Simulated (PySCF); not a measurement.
An unknown is described by computed data only.

Formula: C8H9N.

| Property | Result |
| --- | --- |
| 13C NMR | chemical shifts (computed TMS as zero) by class: 174.2 (1 C), 144.3 (1 C), 142.3 (1 C), 132.6 (1 C), 128.6 (1 C), 126.9 (1 C), 126.1 (1 C), 32.8 (1 C) ppm [GIAO PBE0/pcSseg-1] |
| NMR, other nuclei | isotropic shieldings of nuclei other than C and H, by class: -84 (1 N) ppm [GIAO PBE0/pcSseg-1] |
| Triplet | lowest triplet excitation (Tamm–Dancoff): 2.91 eV [TDA PBE0/def2-SVPD] |
| UV, first state | lowest singlet excitation: 4.29 eV (289 nm, f = 0.007) [TDDFT PBE0/def2-SVPD] |
| Dipole | 3.47 D [PBE0/def2-SVPD] |
| Polarisability | 103.2 au [PBE0/def2-SVPD] |
| Rotational structure | rotational constants A, B, C: 3.458, 1.269, 0.995 GHz [GFN2-xTB] |
| 1H NMR | chemical shifts (computed TMS as zero) by class: 11.08 (1 H), 8.26 (1 H), 7.12 (1 H), 6.77 (1 H), 6.66 (1 H), 5.69 (1 H), 5.67 (1 H), 2.15 (2 H) ppm [GIAO PBE0/pcSseg-1] |
| UV, strongest line | among the 6 lowest singlet transitions: S2 at 4.57 eV (271 nm, f = 0.188) [TDDFT PBE0/def2-SVPD] |

Gas-phase values; electronic properties from PySCF, density fitting. Levels stand in brackets. NMR shifts are as computed; neighbouring signals can stand in another order in a measured spectrum. One conformer (not necessarily the lowest) at the GFN2-xTB geometry, without solvent, vibrations or thermal averaging. NMR values are class means; diastereotopic atoms form classes of their own.

**Question.** Propose a structure and show how it fits.

**Answer.** Numbering: `[H]/[N:1]=[CH:2]\[C:3]1=[CH:4][CH:5]=[CH:6][CH2:7][CH:8]=[CH:9]1`. Its formula, C8H9N, gives 5 degrees of unsaturation: 1 ring and 4 π bonds in the structure found. 8 carbons fall into 8 classes; from least to most shielded: imine carbon [C2] (174.2 ppm), fully substituted alkene carbon [C3] (144.3 ppm), alkene CH carbon [C4] (142.3 ppm), alkene CH carbon [C5] (132.6 ppm), alkene CH carbon [C6] (128.6 ppm), alkene CH carbon [C9] (126.9 ppm), alkene CH carbon [C8] (126.1 ppm), allylic carbon [C7] (32.8 ppm). Hydrogen classes from least to most shielded: 1 H on an imine nitrogen, N1 (11.08 ppm), 1 H on an imine carbon, C2 (8.26 ppm), 1 H on an alkene CH carbon, C4 (7.12 ppm), 1 H on an alkene CH carbon, C5 (6.77 ppm), 1 H on an alkene CH carbon, C9 (6.66 ppm), 1 H on an alkene CH carbon, C6 (5.69 ppm), 1 H on an alkene CH carbon, C8 (5.67 ppm), 2 H on an allylic carbon, C7 (2.15 ppm, a mean of values up to 2.0 ppm apart in this geometry). The other shieldings belong to: -84 ppm, imine nitrogen [N1]. S1 is mainly HOMO−1→LUMO (weight 0.89); the largest Löwdin shares of the orbital it empties are 0.56 on the imine nitrogen, 0.15 on the imine carbon, 0.08 on the N–H hydrogen and 0.07 on the fully substituted alkene carbon, of the orbital it fills 0.18 on an alkene CH carbon, 0.17 on an alkene CH carbon, 0.14 on the imine nitrogen and 0.14 on the fully substituted alkene carbon. The optimised geometry has point group C1 and is an asymmetric top. Structure: `[H]/N=C\C1=CC=CCC=C1`. Computed isomers that give other values at the same levels: `c1ccc(N2CC2)cc1` (13C chemical shifts (computed TMS as zero) by class: 158.7 (1 C), 134.5 (2 C), 125.4 (1 C), 123.6 (2 C), 27.3 (2 C) ppm); `C=CCc1ccccn1` (13C chemical shifts (computed TMS as zero) by class: 166.5 (1 C), 155.1 (1 C), 148.7 (1 C), 142.1 (1 C), 129.2 (1 C), 125.8 (1 C), 120.0 (1 C), 51.0 (1 C) ppm); `C=Nc1cccc(C)c1` (13C chemical shifts (computed TMS as zero) by class: 157.4 (1 C), 153.8 (1 C), 144.3 (1 C), 134.8 (1 C), 131.7 (1 C), 130.3 (1 C), 117.3 (1 C), 24.1 (1 C) ppm). The assignments are read from this structure; whether some other isomer fits the data as well wasn't checked.

The values belong to the conformer `[H]/[N:1]=[CH:2]\[C:3]1=[CH:4][CH:5]=[CH:6][CH2:7][CH:8]=[CH:9]1`: N1–C2–C3–C4 -174°.

Wall times with 18 atoms in the input: PBE0/pcSseg-1 NMR shielding (4 runs), 24 to 33 s each; TDDFT PBE0/def2-SVPD, 41 s. They ran on one thread of Arm Neoverse V2 (where recorded). This isn't a like-for-like benchmark. Some hosts were shared, so the times are rough.
